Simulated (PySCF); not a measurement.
Steps of a relaxation of [Gd(MeCOO)]2+

[Gd(MeCOO)]2+ (singlet in the valence; each metal's 4f electrons, 7 of them, lie in its core potential, out of spins and levels). PySCF 2.14.0, RKS BP86, Gd lcecp-1-SVP with ECP53, O def2-SVP, C def2-SVP, H def2-SVP; non-relativistic Hamiltonian with scalar-relativistic core potentials where named; density fitting; no spin-orbit coupling. Origin of the start: template. Columns: position (Å) and force (eV/Å). Energies are counted from the last step; some of the 8 steps are shown. Forces carry noise of the integration grid, about 0.01 to 0.03 eV/Å.

Run from Python with OMP_NUM_THREADS=2. Where DIIS fails, smearing, a level shift and second-order steps follow.
It took 58 s on 2 threads of Arm Neoverse N1, with other jobs on the host, from the converged density of the start.

```xyz
8
step 0  E = 1.216 eV
Gd    0.0000    0.0000   -0.7905     0.02    0.00    4.07
O     1.1000    0.0000    1.4238     0.83    0.00   -3.47
O    -1.1000    0.0000    1.4238    -0.77    0.00   -3.41
C     0.0000    0.0000    2.0538     0.01    0.00    3.34
C     0.0000    0.0000    3.5638    -0.54    0.00   -1.24
H    -1.0277    0.0000    3.9271    -0.55    0.00    0.20
H     0.5138   -0.8900    3.9271     0.50   -0.52    0.25
H     0.5138    0.8900    3.9271     0.50    0.52    0.25
```

```xyz
8
step 2  E = 0.086 eV
Gd    0.0081    0.0000   -0.5373     0.01    0.00    0.30
O     1.0889    0.0000    1.2956    -0.32    0.00    1.15
O    -1.0937    0.0000    1.2866     0.33    0.00    1.08
C    -0.0077    0.0000    2.0878    -0.08    0.00   -2.55
C    -0.0307    0.0000    3.5356     0.20    0.00    0.56
H    -1.0718    0.0000    3.9366     0.27    0.00   -0.15
H     0.5534   -0.8903    3.9257    -0.20    0.34   -0.20
H     0.5534    0.8903    3.9257    -0.20   -0.34   -0.20
```

```xyz
8
step 5  E = 0.000 eV
Gd    0.0164    0.0000   -0.4992     0.01    0.00    0.01
O     1.0936    0.0000    1.3396     0.01    0.00   -0.01
O    -1.1055    0.0000    1.3185     0.01    0.00   -0.01
C    -0.0152    0.0000    2.0641    -0.03    0.00    0.01
C    -0.0292    0.0000    3.5235     0.00    0.00    0.01
H    -1.0606    0.0000    3.9213     0.00    0.00    0.01
H     0.5502   -0.8809    3.8942     0.00    0.00   -0.01
H     0.5502    0.8809    3.8942     0.00    0.00   -0.01
```

Q: Where does the relaxation end?

A: It converges at step 7 in Cs:
```xyz
8
step 7  E = 0
Gd    0.0206    0.0000   -0.4989
O     1.0921    0.0000    1.3416
O    -1.1065    0.0000    1.3160
C    -0.0189    0.0000    2.0644
C    -0.0306    0.0000    3.5238
H    -1.0596    0.0000    3.9274
H     0.5513   -0.8808    3.8910
H     0.5513    0.8808    3.8910
```

Q: How did the contacts change?

A: 
```json
{"contact": "Gd1–O2 (MeCOO)", "start (Å)": "2.472", "end (Å)": "2.130"}
```


An lcecp potential fixes the number of 4f electrons, so in runs with it no electron can move into or out of that shell.
